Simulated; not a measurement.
Relative stability

Two relaxed structures of C$_{3}$H$_{3}$Si (charge -1), singlet (PBE0-D4/def2-TZVPD; forces vanish, vibrations not checked).

A:

C1  (0.630, -1.022, -0.515)
Si2  (-0.345, -1.610, 0.824)
C3  (-0.176, 0.042, -0.067)
C4  (-0.449, 1.344, -0.314)
H5  (1.372, -1.114, -1.307)
H6  (-1.182, 1.897, 0.270)
H7  (0.054, 1.896, -1.112)
(Å)

B:

```xyz
7
angstrom
C -0.1127 -2.5298 1.6622
Si 0.3827 -0.2326 -0.1990
C 0.0503 -1.5448 0.9092
C -0.4064 1.2752 -0.4229
H 1.5442 -0.4330 -1.1166
H -1.2690 1.5945 0.1523
H -0.0517 1.9753 -1.1736
```

Basis: def2-TZVPPD; cores frozen in the correlated methods. B3LYP uses VWN-RPA correlation.

Question: Which structure is lower at CCSD(T), and by how much? (An estimate is asked for; the value comes from the calculation.)

Answer: By the calculation: A, by 37.9 kJ/mol (electronic energy, against the other). By their contacts, A is C₃H₃Si ([CH2][C]1[CH][Si]1), total charge -1 and B is C₃H₃Si ([C][C][SiH][CH2]), total charge -1.

All methods give the same order:

```
   method  E(B) − E(A) (kJ/mol)
   PBE-D4                  75.1
r2SCAN-D4                  56.4
  PBE0-D4                  74.4
 B3LYP-D4                  43.3
  wB97M-V                  45.6
       HF                   2.8
      MP2                  47.1
     CCSD                  35.1
  CCSD(T)                  37.9
```

The T1 diagnostic stays at or below 0.018.

Labels in which every atom is bracketed show which atoms are joined, not bond orders.

For scale, one of the runs: CCSD(T)/def2-TZVPPD, 210 basis functions, launched by `dft run in.yaml --threads 2 --pin off --events-out ev --progress --plain --max-ram 4352MiB`. The run took 25 s on 2 CPU threads of an Intel Xeon 6975P-C (shared host), with 3 GiB of host memory at its peak.
